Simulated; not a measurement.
The multiplicity was assumed; other spin states weren't computed. def2 core potentials replace the inner electrons of Au.

**[Au(mnt)2]- (charge -1, multiplicity 1)**

Computed with PBE0-D3(BJ)/def2-SVPD // r2SCAN-D4/def2-SVP.

| Item | Value |
|---|---|
| HOMO | -3.60 eV |
| LUMO | -1.06 eV |
| HOMO–LUMO gap | 2.54 eV |
| total energy | -2250.4982 Ha |

```xyz
17

Au    -0.0001     0.0000    -0.0001
N      5.5831     1.1254    -0.3125
C      4.4191     1.1382    -0.2109
C      3.0030     1.1045    -0.0948
S      2.2915    -0.4881    -0.2684
C      2.2719     2.2509     0.1362
S      0.5260     2.2805     0.2900
C      2.9013     3.5184     0.2685
N      3.3818     4.5773     0.3832
N     -5.5833    -1.1251     0.3101
C     -4.4192    -1.1380     0.2094
C     -3.0030    -1.1044     0.0939
S     -2.2919     0.4886     0.2653
C     -2.2718    -2.2510    -0.1354
S     -0.5258    -2.2809    -0.2880
C     -2.9011    -3.5186    -0.2667
N     -3.3816    -4.5777    -0.3801
```
Charge -1, spin multiplicity 1.
